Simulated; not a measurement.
Reactions of C2H6SSi, SMILES `C1[SiH2]CS1`.

Gas-phase electronic energies from the program, PBE0-D4/def2-TZVP geometries. CCSD(T)/CBS adds triple-zeta CCSD(T) − MP2 to the extrapolated MP2 energy (def2 sets, frozen cores). This one scheme is used for every species, atoms too. DFT in def2-TZVPP. No spin–orbit coupling; open shells (•) take unrestricted orbitals. Spin–orbit coupling would lower the free atoms: a little for C, S, Si. One conformer a species, not always the lowest. Close contacts that the SMILES don't draw, and that count in the energies: S···Si 2.59 Å in `C1[SiH2]CS1`; Al···S 2.49 Å in `CSC[CH2][AlH2]`; S···Al 2.51 Å in `[AlH2][SiH]1CSC1`.

```
                                                      reaction  B2PLYP (kJ/mol)  CCSD/CBS(def2) (kJ/mol)  MP2/CBS(def2) (kJ/mol)  r2SCAN-D4 (kJ/mol)  CCSD(T)/CBS(def2) (kJ/mol)
                                  `C1[SiH2]CS1` → `S[SiH]1CC1`              -11                       -8                      -8                 -19                          -8
                                     `C1[SiH2]CS1` → `CC[Si]S`              -13                       -9                       6                  -3                          -8
                        `C1[SiH2]CS1` → 2 C• + 6 H• + S• + Si•             3491                     3491                    3579                3553                        3543
                                  `C1[SiH2]CS1` → `C[SiH]1CS1`              -74                      -70                     -76                 -80                         -71
                                `C1[SiH2]CS1` → `CC([SiH3])=S`               41                       53                      58                  53                          50
                                     `C1[SiH2]CS1` → `C[Si]SC`              -25                      -18                      -8                 -18                         -18
`C1[SiH2]CS1` + `CSC[CH2][AlH2]` → `[AlH2][SiH]1CSC1` + `CCSC`               -6                       -7                     -11                 -11                         -11
                                 `C1[SiH2]CS1` → `SC1C[SiH2]1`               94                       97                      97                  91                          96
                                  `C1[SiH2]CS1` → `C=CS[SiH3]`               -8                        1                       9                   0                           1
                                 `C1[SiH2]CS1` → `CC1[SiH2]S1`              -29                      -25                     -30                 -32                         -26
```

Largest T1 diagnostic: 0.016, for `CC([SiH3])=S`.

Wall-clock times of runs on species here (10 to 14 atoms): PBE0-D4/def2-TZVPP single point (12 runs), 1.6 to 7 s each on 2 to 4 threads; r2SCAN-D4/def2-TZVPP single point (12 runs), 2.4 to 10 s each on 2 to 4 threads; PBE0-D4/def2-TZVP relaxation (12 runs), 15 s to 1.8 min each on 2 to 4 threads, plus one NVIDIA H100 GPU for one of the runs; CCSD(T)/def2-TZVPP single point (12 runs), 7.5 s to 15 min each on 2 to 4 threads, plus one NVIDIA H100 GPU for 2 of the runs; PBE0-D4/def2-TZVP vibrational analysis (10 runs), 72 s to 6.8 min each on 2 to 4 threads. They ran on various AMD EPYC, Arm Neoverse and Intel Xeon processors (where recorded). Some hosts and some GPUs were shared with other jobs. The program was a development build.
